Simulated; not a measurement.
Results of a calculation; reference values are marked as such.
All-electron atom: In2+ in [Kr] 4d10 5s1 (the NIST ground configuration).

Level of theory: Dirac Kohn-Sham, OLYP, spin-unpolarised, spherical densities, finite nucleus; Fermi nuclear charge, rms radius 4.6156 fm (a radial shooting solver on a logarithmic mesh with Libxc functionals).

Energy parts (hartree):
part                        energy
total                  -5884.52221
kinetic                 6182.93463
electron-nucleus      -14248.72176
Hartree                 2343.22798
exchange-correlation    -161.96305

Orbitals (lengths in bohr, moments of r in powers of bohr):
| orbital | occ. | eigenvalue (hartree) | <r^4> |
|---|---|---|---|
| 1s1/2 | 2 | -1019.822 | 3.720e-06 |
| 2s1/2 | 2 | -153.3523 | 0.0006500 |
| 2p1/2 | 2 | -143.0760 | 0.0004204 |
| 2p3/2 | 4 | -135.3284 | 0.0004907 |
| 3s1/2 | 2 | -29.65903 | 0.02945 |
| 3p1/2 | 2 | -25.51138 | 0.02875 |
| 3p3/2 | 4 | -24.10957 | 0.03248 |
| 3d3/2 | 4 | -16.78049 | 0.02819 |
| 3d5/2 | 6 | -16.49263 | 0.02930 |
| 4s1/2 | 2 | -5.06671 | 0.9907 |
| 4p1/2 | 2 | -3.71145 | 1.339 |
| 4p3/2 | 4 | -3.46704 | 1.529 |
| 4d3/2 | 4 | -1.36759 | 4.580 |
| 4d5/2 | 6 | -1.33520 | 4.837 |
| 5s1/2 | 1 | -0.85486 | 61.65 |

The highest occupied level is 5s1/2 at -23.262 eV. Summed over all electrons, <r^2> = 32.23 bohr^2, which gives a Langevin (diamagnetic) susceptibility term of -25.5 x 10^-6 cm^3/mol.

Time and hardware: the run behind this took 0.1 s on one thread (processor not recorded).
